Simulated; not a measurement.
All-electron atom: Ni4+ in [Ar] 3d6 (the NIST ground configuration).

Calculated with a radial shooting solver on a logarithmic mesh with Libxc functionals: non-relativistic Kohn-Sham, PBE, spin-polarised, spherical densities, point nucleus; open shells are filled with parallel spins first.

Energy parts (eV):
total: -40917.584
kinetic: 40890.379
electron-nucleus: -96155.742
Hartree: 16008.959
exchange-correlation: -1661.180

Orbitals (lengths in bohr, moments of r in powers of bohr; r(max) is where P^2 peaks):
| orbital | occ. | eigenvalue (eV) | <r^4> | r(max) |
|---|---|---|---|---|
| 1s down | 1 | -8185.876 | 0.00004140 | 0.03614 |
| 1s up | 1 | -8185.869 | 0.00004140 | 0.03614 |
| 2s up | 1 | -1028.661 | 0.009191 | 0.2077 |
| 2s down | 1 | -1025.906 | 0.009119 | 0.2075 |
| 2p up | 3 | -905.9273 | 0.006711 | 0.1662 |
| 2p down | 3 | -903.8902 | 0.006642 | 0.1660 |
| 3s up | 1 | -172.0644 | 0.6175 | 0.6433 |
| 3s down | 1 | -166.7830 | 0.6326 | 0.6445 |
| 3p up | 3 | -134.2732 | 0.7705 | 0.6437 |
| 3p down | 3 | -129.0594 | 0.8006 | 0.6457 |
| 3d up | 5 | -70.9067 | 1.550 | 0.6029 |
| 3d down | 1 | -65.8107 | 1.771 | 0.6099 |

The highest occupied level is 3d down at -65.811 eV. The electron density at the nucleus is 1.495e+04 e/bohr^3. The spin density at the nucleus is -1.023 e/bohr^3 (1s -0.039, 2s -2.384, 3s 1.400), a Fermi contact field of -53.6 T. For comparison, the ionisation energy in NIST's Atomic Spectra Database is 76.1 eV (semi-empirical). In exact Kohn-Sham theory the highest level is minus the ionisation energy, but local and semilocal functionals leave it too shallow, through self-interaction and a potential that decays too fast; potentials with the right tail come closer. The density falls to 0.001 e/bohr^3 at r = 2.45 bohr.

Cost: the calculation behind this needed 0.12 s on one thread (processor not recorded).
